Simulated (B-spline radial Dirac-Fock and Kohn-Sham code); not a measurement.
Bh²⁺: M4-N45N45 lines in intermediate coupling

System: bohrium as Bh²⁺ in the configuration [Rn] 5f14 6d4 7s1 (predicted ground configuration).

Calculated with a radial atomic solver, using Dirac-Fock ΔSCF + Breit + QED. The two-hole levels come from diagonalising the Coulomb interaction among the jj configurations; intensities are independent-particle Coulomb rates. Kinetic energies are from the vacuum level. The model has no electron correlation. Open outer shells are spectators and are not coupled to the holes.

```csv
kinetic energy (eV),J,leading jj holes (weight),leading LS term (weight),intensity (%)
2930.3,0,N4N4 (1.00),³P0 (0.55),8.5
2944.9,2,N4N4 (1.00),³F2 (0.64),25.9
3034.3,4,N4N5 (1.00),¹G4 (0.83),28.5
3035.2,1,N4N5 (1.00),³P1 (1.00),8.9
3037.7,2,N4N5 (1.00),³P2 (0.51),13.3
3043.6,3,N4N5 (1.00),³F3 (1.00),14.2
3119.8,0,N5N5 (1.00),¹S0 (0.55),0.1
3132.3,2,N5N5 (1.00),¹D2 (0.48),0.4
3137.5,4,N5N5 (1.00),³F4 (0.83),0.2
```

The strongest line, by its leading LS label ¹G4, lies at 3034.3 eV. The mean weight of the leading component is 1.00 in jj and 0.71 in LS coupling, so jj labels describe these levels better.

Run: 84 s of CPU time on 1 thread of Intel(R) Xeon(R) Platinum 8375C CPU @ 2.90GHz (shared host), peak memory 0.70 GiB.
